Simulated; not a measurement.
The numbers below are computed, except where a source is named.
Rn3+, configuration [Xe] 4f13 5d9 6s1 6p6 (not the ground configuration). Level of theory: scalar-relativistic Kohn-Sham, PBE, spin-polarised, spherical densities, point nucleus; open shells are filled with parallel spins first (spin-orbit coupling, left out, can overturn this in heavy ions) (a radial shooting solver on a logarithmic mesh with Libxc functionals). Some entries of the table are withheld. Estimate them.

orbital,occ.,eigenvalue (eV),r(max) (bohr),<1/r> (bohr^-1)
1s up,1,-98718.96,0.009115,109.5
1s down,1,-98718.90,0.009115,109.5
2s up,1,-18032.18,0.05339,25.74
2s down,1,-18031.95,0.05339,25.74
2p up,3,-15293.32,0.04490,22.18
2p down,3,-15293.12,0.04490,22.18
3s up,1,-4476.341,0.1507,9.526
3s down,1,-4475.260,0.1507,9.527
3p up,3,-3702.274,0.1519,8.505
3p down,3,-3701.147,0.1519,8.507
3d up,5,-2962.489,0.1239,7.948
3d down,5,-2961.551,0.1239,7.949
4s up,1,-1116.765,0.3369,4.140
4s down,1,-1115.029,0.3369,4.139
4p up,3,-862.4188,0.3570,3.696
4p down,3,-860.7717,0.3570,3.694
4d up,5,-584.0573,0.3610,3.338
4d down,5,-582.4161,0.3611,3.337
4f up,7,-281.5736,0.3185,2.985
4f down,6,-279.8080,0.3186,2.983
5s up,1,-254.2092,0.7126,1.824
5s down,1,-252.8424,0.7128,1.824
5p up,3,-177.9749,0.7894,1.584
5p down,3,-176.6029,0.7895,1.584
5d up,5,-92.7062,0.9076,1.289
5d down,4,-91.2911,0.9075,1.289
6s up,1,-58.0123,(1),(2)
6s down,0,-56.7801,(3),(4)
6p up,3,-39.4858,1.829,0.6381
6p down,3,-38.5927,1.844,0.6298

Answer. 
(1) 6s up r(max) (bohr): 1.549
(2) 6s up <1/r> (bohr^-1): 0.7772
(3) 6s down r(max) (bohr): 1.554
(4) 6s down <1/r> (bohr^-1): 0.7715

Time and hardware: the calculation behind this took 0.31 s on one thread (processor not recorded).
